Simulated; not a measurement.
Starting geometry of a relaxation: BeH2 (intended: SMILES [BeH2]), every atom displaced at random, sigma 0.20 A.

```xyz
3

Be    -0.1105     0.0125    -0.0488
H      0.4619    -0.7009     0.9236
H     -0.3515     0.6884    -0.8747
```
Charge 0, spin multiplicity 1.

Task: What does the optimisation end at, by MP2/cc-pVDZ, restricted, no frozen orbitals?

Result: After 4 energy evaluations the energy has fallen by 16.3 kcal/mol and the intended bonds are there. The end point (D∞h): minimum.

Final geometry:
Distances (Å): Be1–H2 1.337, Be1–H3 1.337; angles (°): H2–Be1–H3 180.0.

Bonds are judged by distance (1.2 times the sum of covalent radii, 1.32 for bridging hydrogen, 1.5 where pieces are held stiffly; atoms across a flat four-ring of two O, N, S or halogen bridges, and doubly bridged s-block atoms, are not joined).
